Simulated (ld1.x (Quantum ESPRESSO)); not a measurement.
# Configuration tests for Rb (Z = 37) (TM)

Rb (Z = 37), norm-conserving Troullier–Martins (Kleinman–Bylander form), made with ld1.x (Quantum ESPRESSO) 7.5 (BLYP, scalar-relativistic). Core [Ar] 3d10 4s2, reference 4p6 5s1 5p0. Waves: 5s (bound): rc 4.20 bohr; 4p (bound): rc 1.75 bohr; 4d channel at 0.3 Ry: rc 4.25 bohr. Local part: all-electron potential smoothed inside 4.15 bohr (lloc = -1). Core correction: a·sin(br)/r model core inside 1.85 bohr.

Energies are relative to the spin-unpolarised reference configuration 4p6 5s1 5p0; without spin polarisation the order of configurations can differ from experiment. The frozen-core shift is the all-electron ΔE with the core orbitals held at their reference shape minus the fully relaxed ΔE.

```
valence configuration  charge  ΔE all-electron (eV)  error AE − PS (meV)  frozen-core shift (meV)
          4p6 5s0 5p0      +1                 4.194                 -1.3                     +0.7
        4p6 5s0.5 5p0    +0.5                 1.575                 +0.1                     +0.1
          4p6 5s0 5p1       0                 1.621                 -158                     +0.2
          4p5 5s1 5p0      +1                20.902                 -195                      +84
```

Levels in the configuration 4p5 5s1 5p0:

| level | all-electron (eV) | pseudo (eV) |
| --- | --- | --- |
| 4p | -26.390 | -26.724 |
| 5s | -8.072 | -8.036 |

Cost: the run behind this took 1.7 s on one thread (processor not recorded).
